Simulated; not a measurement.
Basis-set extrapolation for C$_{3}$H$_{8}$AlF, SMILES `[CH3][Al]([CH3])[CH2]F` (PBE0-D4/def2-TZVP geometry, frozen core). Multiplicity 1, RHF reference.

```csv
,def2-TZVPP,def2-QZVPP
HF,-459.710941,-459.728273
MP2 correlation,-0.858071,-0.922194
CCSD(T) correlation,-0.938104,not run
```

Energies in hartree. Use E(X) = E(∞) + A·exp(−7.88·√X) for Hartree–Fock and E(X) = E(∞) + B·X^(−2.97) for correlation, with X = 3 and 4, and add CCSD(T) minus MP2 of the smaller set to the MP2 limit.

Q: What is the CCSD(T) energy at the basis-set limit?

A: HF limit: -459.728273 + (-0.017332) × 0.13774 = -459.73066. MP2 limit: -0.922194 + (-0.064123) × 0.74074 = -0.96969. Higher-order term: -0.938104 − (-0.858071) = -0.08003. Total: -460.78038 hartree, 82.4 kcal/mol below CCSD(T)/def2-TZVPP.

Wall times of runs on this molecule (13 atoms): PBE0-D4/def2-TZVPP single point, 2.6 s; CCSD(T)/def2-TZVPP single point, 3 min. They ran on 4 threads of Arm Neoverse V2. The hosts were shared, and the program was a development build.
